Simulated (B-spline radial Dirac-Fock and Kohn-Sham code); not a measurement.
## Binding energies of Rn⁵⁶⁺

System: Rn⁵⁶⁺ in the configuration [Ar] 3d10 4s2; nuclear rms radius 5.6915 fm (A = 222).

Input of the calculation (task.json; shells as n, l, electrons):

```json
{"items": [{
  "Z": 86,
  "q": 56,
  "cfg": [[1, 0, 2], [2, 0, 2], [2, 1, 6], [3, 0, 2], [3, 1, 6], [3, 2, 10], [4, 0, 2]],
  "A": 222,
  "rrms": 5.6915,
  "do": ["binding"]
}]}
```

Command: `python xray_run.py task.json out`

Level of theory: Dirac-Fock (average of configuration) total-energy differences with a finite nucleus, the Breit interaction including its frequency dependence, and self-energy and vacuum-polarisation corrections; a radial atomic solver. The model has no electron correlation. Energies are counted from the vacuum level.

All terms are in eV, carry their sign (relaxation lowers the binding energy) and add up to the binding energy; ⟨r⟩ is the mean radius of the orbital in the initial state.

| subshell | −ε (Koopmans) | relaxation | Breit | self-energy | vacuum polarisation | binding energy | ⟨r⟩ (bohr) |
| --- | --- | --- | --- | --- | --- | --- | --- |
| 1s | 102368.7 | -56.87 | -379.16 | -261.26 | 59.35 | 101730.8 | 0.015 |
| 2s | 21420.1 | -20.77 | -46.49 | -41.08 | 8.88 | 21320.7 | 0.062 |
| 2p1/2 | 20712.8 | -25.41 | -76.24 | -2.41 | 0.79 | 20609.5 | 0.051 |
| 2p3/2 | 17944.9 | -21.19 | -43.19 | -3.66 | -0.28 | 17876.6 | 0.060 |
| 3s | 7585.7 | -3.52 | -10.29 | -10.02 | 2.13 | 7564.0 | 0.159 |
| 3p1/2 | 7272.3 | -4.33 | -16.70 | -0.86 | 0.21 | 7250.6 | 0.150 |
| 3p3/2 | 6610.4 | -3.37 | -9.22 | -1.04 | -0.09 | 6596.7 | 0.166 |
| 3d3/2 | 6130.6 | -4.90 | -7.97 | 0.61 | -0.10 | 6118.3 | 0.143 |
| 3d5/2 | 5991.3 | -4.44 | -5.53 | 0.25 | -0.09 | 5981.5 | 0.148 |
| 4s | 3705.8 | -0.31 | -3.57 | -3.40 | 0.72 | 3699.2 | 0.316 |

For the deepest level, K (1s), the Breit terms make up -0.373 % of the binding energy, QED -0.198 % and orbital relaxation -0.056 %.

Spin-orbit splittings: 2p 2732.9 eV, 3p 654.0 eV, 3d 136.7 eV.

Going to the tabulated ground configuration of the next ion removes an electron from N1 (4s), computed at 3699.2 eV. NIST lists 3699 ± 5 eV as the ionisation energy of this species (theoretical), -0.24 eV from the computed value, within the stated uncertainty.
